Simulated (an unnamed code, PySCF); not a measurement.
In(Cl)(OH)(OMe) (CH4ClInO2), SMILES C[O][In]([OH])[Cl]. Atoms are numbered in the order given.

```xyz
9

In    -0.1125    -0.0154     0.1933
Cl     0.9127     2.0766     0.0580
O     -1.4271    -0.3745     1.6399
H     -1.5393     0.4004     2.2044
O      0.3795    -1.3718    -1.1632
C     -0.1731    -2.6589    -1.1825
H     -1.2697    -2.6629    -1.3314
H      0.2724    -3.2101    -2.0289
H      0.0392    -3.2414    -0.2658
```

The structure is a stationary point at PBE0-D3(BJ)/def2-SVP. The structure was generated by enumeration; whether it is a known compound was not checked. The def2 effective core potentials stand for the cores of In; spin–orbit coupling is left out. The values are those of a single conformer.

Two levels are set side by side: PBE-D3(BJ)/def2-SVP (unnamed code) and PBE0-D3(BJ)/def2-SVP (unnamed code). Each level has its own optimised geometry; the coordinates shown are those of the second. Frequencies come from the Hessian of PySCF at each geometry. Differences are taken from unrounded values.

| quantity | PBE0-D3(BJ) |
|---|---|
| mean bond length (Å) | 1.498 |
| bond In1–Cl2 (Å) | 2.334 |
| bond In1–O3 (Å) | 1.987 |
| bond In1–O5 (Å) | 1.980 |
| bond O5–C6 (Å) | 1.401 |
| bond O3–H4 (Å) | 0.965 |
| bond C6–H7 (Å) | 1.107 |
| bond C6–H8 (Å) | 1.104 |
| bond C6–H9 (Å) | 1.107 |
| highest harmonic wavenumber (cm⁻¹) | 3883 |
| mean harmonic wavenumber (cm⁻¹) | 1158 |
| zero-point energy (kcal/mol) | 34.75 |

Q: What does PBE-D3(BJ) give, and how far is it from PBE0-D3(BJ)? (Estimate from the structure and the level; the computed values follow.)

A: 
| quantity | PBE-D3(BJ) | PBE-D3(BJ) minus PBE0-D3(BJ) |
|---|---|---|
| mean bond length (Å) | 1.516 | 0.018 |
| bond In1–Cl2 (Å) | 2.358 | 0.025 |
| bond In1–O3 (Å) | 2.018 | 0.031 |
| bond In1–O5 (Å) | 2.013 | 0.033 |
| bond O5–C6 (Å) | 1.417 | 0.016 |
| bond O3–H4 (Å) | 0.979 | 0.013 |
| bond C6–H7 (Å) | 1.116 | 0.009 |
| bond C6–H8 (Å) | 1.113 | 0.009 |
| bond C6–H9 (Å) | 1.115 | 0.009 |
| highest harmonic wavenumber (cm⁻¹) | 3690 | -193 |
| mean harmonic wavenumber (cm⁻¹) | 1112 | -45 |
| zero-point energy (kcal/mol) | 33.40 | -1.36 |

GGA bonds tend to be longer and softer than those of functionals with exact exchange. Differences between two approximate levels are no errors against the true value.
